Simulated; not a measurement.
The numbers below are computed, except where a source is named.
Polarisability of neutral thorium, [Rn] 6d2 7s2, at imaginary frequency. Level of theory: scalar-relativistic Kohn-Sham, LB94 model potential, spin-polarised, spherical densities, finite nucleus; open shells are filled with parallel spins first (spin-orbit coupling, left out, can overturn this in heavy ions); Fermi nuclear charge, rms radius 5.7848 fm (a radial shooting solver on a logarithmic mesh with Libxc functionals). Response by self-consistent Sternheimer equations with the Hartree and adiabatic LDA kernel, the relativistic mass of each level held fixed and spin-orbit coupling left out.

w (hartree),alpha1(iw) (bohr^3)
0.00266,119.6
0.0143,118.7
0.0360,113.9
0.0697,101.4
0.118,80.72
0.186,57.65
0.280,38.34
0.413,24.65
0.605,15.57
0.892,9.576
1.35,5.565
2.12,2.962
3.59,1.386
6.94,0.5058
17.5,0.1134

Static values: alpha1 = 119.6 bohr^3 (17.73 angstrom^3; uncoupled 217.1). C6 = 2023, triple-dipole C9 = 169100 atomic units. One-pole (London) frequency 4 C6 / (3 alpha1^2) = 0.188 hartree, against 0.244 for minus the highest occupied eigenvalue. Recommended static value: 217 bohr^3 (Schwerdtfeger and Nagle, 2023 table).

Timing: the calculation behind this took 1.9 s on one thread (processor not recorded).
